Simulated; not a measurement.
Total energies of Ti(SMe)F3 (CH₃F₃STi) from the program at HF/def2-TZVP, gas phase (1 Eh = 27.2114 eV = 2625.5 kJ/mol). The reference geometry is relaxed at PBE0-D4/def2-SVP.

```xyz
9

Ti   -0.7323   -1.2667   -0.3063
S    -1.1212    0.9013    0.1574
C     0.6510    1.3348    0.3194
H     1.1051    0.8115    1.1724
H     0.7012    2.4178    0.4960
H     1.1994    1.1010   -0.6043
F     0.2726   -1.3270   -1.7223
F    -2.2569   -2.0463   -0.5275
F     0.1809   -1.9264    1.0152
```

```
                 state   geometry  energy (Eh)
      charge 0 singlet  reference  -1584.26370
      charge 1 doublet  reference  -1583.93548
free Ti atom (triplet)          –   -848.39462
 free S atom (triplet)          –   -397.50195
 free C atom (triplet)          –    -37.69248
 free H atom (doublet)          –     -0.49981
 free F atom (doublet)          –    -99.41180
```

**Question.** Work out the vertical ionisation energy to the doublet.

**Answer.** E(charge 1 doublet) − E(charge 0 singlet) = -1583.93548 − (-1584.26370) = 0.32822 Eh = 8.93 eV. For comparison, −ε of the highest occupied level is 10.53 eV at this level, 1.60 eV more.

**Question.** What is the binding energy per atom against free atoms?

**Answer.** Atoms: 1 × (-848.39462) + 1 × (-397.50195) + 1 × (-37.69248) + 3 × (-0.49981) + 3 × (-99.41180) = -1583.32388 Eh. Binding: -1583.32388 − (-1584.26370) = 0.93982 Eh = 25.57 eV, or 2.84 eV for each of 9 atoms (no zero-point energy, no counterpoise term).

Timing: of two timed runs behind this (inputs of 9 atoms), the shorter took 3.8 s of wall time and the longer 16 s, on 2 threads of AMD EPYC 7R13. Launch command: `dft run in.yaml --threads 2 --pin off --events-out ev --progress --plain --max-ram 20480MiB --backend cpu`. The hosts were shared with other jobs. The program was a development build.
